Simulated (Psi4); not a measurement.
Psi4 was given this input:
```
memory 2 GB

molecule mol {
0 2
  C    -0.011048    1.152992    0.292681
  C     0.006069   -1.071617    0.362843
  C     0.777923    0.051757   -0.247030
  C    -0.775309    0.039481   -0.257303
  H    -0.016569    2.162854   -0.079261
  H    -0.000459   -1.149501    1.442906
  H     0.016990   -2.032726   -0.139902
  H     1.484404    0.003521   -1.055676
  H    -1.470182   -0.019829   -1.075216
}

set basis sto-3g
set reference uhf

energy('scf')
print_variables()
```

### Question
What does this run give for the total energy, dipole moment, <S^2>?

### Answer

```json
{
 "total_energy": "-152.3511 Eh",
 "dipole_moment": "1.15 D",
 "<S^2>": "0.755"
}
```

These values belong to the state on which the SCF converged, which isn't shown to be the lowest.
